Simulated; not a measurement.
Ts, 117 electrons, occupied as [Rn] 5f14 6d(3/2: 4, 5/2: 6) 7s2 7p5 (a chosen configuration; the ground configuration is not known).

Method: Dirac Kohn-Sham, LDA (Slater exchange, Perdew-Wang correlation), spin-unpolarised, spherical densities, finite nucleus; open shells fill j = l - 1/2 first; Fermi nuclear charge, rms radius 6.13 fm (estimated from 0.836 A^(1/3) + 0.57 fm); computed with a radial shooting solver on a logarithmic mesh with Libxc functionals.

Energy parts (hartree):
| part | energy |
|---|---|
| total | -53500.4798 |
| kinetic | 80707.1731 |
| electron-nucleus | -152181.1579 |
| Hartree | 18718.1205 |
| exchange-correlation | -744.6155 |

Orbitals (lengths in bohr, moments of r in powers of bohr; r(90%) holds 90 % of the orbital's charge):
orbital,occ.,eigenvalue (hartree),r(90%),<r^4>,<1/r>,<r>
1s1/2,2,-7939.500,0.0173,4.676e-08,209.3,0.008997
2s1/2,2,-1650.351,0.0600,5.399e-06,57.15,0.03682
2p1/2,2,-1617.420,0.0499,2.689e-06,58.81,0.02802
2p3/2,4,-1102.560,0.0692,9.596e-06,30.31,0.04238
3s1/2,2,-447.1710,0.147,0.0001976,19.70,0.09845
3p1/2,2,-429.1670,0.139,0.0001554,19.99,0.09032
3p3/2,4,-303.6997,0.174,0.0003870,12.43,0.1159
3d3/2,4,-273.5575,0.154,0.0002302,12.33,0.09852
3d5/2,6,-253.4326,0.162,0.0002868,11.32,0.1053
4s1/2,2,-130.9114,0.304,0.003693,8.306,0.2114
4p1/2,2,-121.6589,0.300,0.003481,8.304,0.2061
4p3/2,4,-85.36503,0.364,0.007571,5.741,0.2523
4d3/2,4,-70.55462,0.359,0.007040,5.577,0.2431
4d5/2,6,-65.00733,0.375,0.008407,5.215,0.2550
4f5/2,6,-45.63041,0.355,0.006622,5.010,0.2337
4f7/2,8,-43.97391,0.362,0.007188,4.876,0.2392
5s1/2,2,-35.79498,0.584,0.05155,3.847,0.4148
5p1/2,2,-31.48605,0.594,0.05480,3.769,0.4188
5p3/2,4,-20.70389,0.717,0.1169,2.775,0.5072
5d3/2,4,-14.32593,0.763,0.1477,2.579,0.5307
5d5/2,6,-12.85512,0.798,0.1772,2.428,0.5558
6s1/2,2,-7.45232,1.15,0.7934,1.751,0.8249
6p1/2,2,-5.77779,1.22,0.9904,1.651,0.8668
5f5/2,6,-5.21588,0.924,0.3152,2.093,0.6201
5f7/2,8,-4.87907,0.946,0.3462,2.037,0.6346
6p3/2,4,-3.25522,1.53,2.425,1.231,1.081
6d3/2,4,-1.23898,1.91,5.868,0.9998,1.309
6d5/2,6,-1.00826,2.05,7.770,0.9296,1.398
7s1/2,2,-0.87107,2.71,23.66,0.6961,1.891
7p1/2,2,-0.45448,3.25,48.93,0.5878,2.217
7p3/2,3,-0.17524,4.76,223.8,0.3974,3.172

The highest occupied level is 7p3/2 at -4.769 eV. The density falls to 0.001 e/bohr^3 at r = 4.88 bohr. The electron density at the nucleus is 5.524e+07 e/bohr^3. Summed over all electrons, <r^2> = 97.42 bohr^2, which gives a Langevin (diamagnetic) susceptibility term of -77.2 x 10^-6 cm^3/mol.

Timing: the run behind this needed 0.19 s (wall time) on one thread of AMD EPYC 7R43. The host was shared with other jobs, which can slow a run.
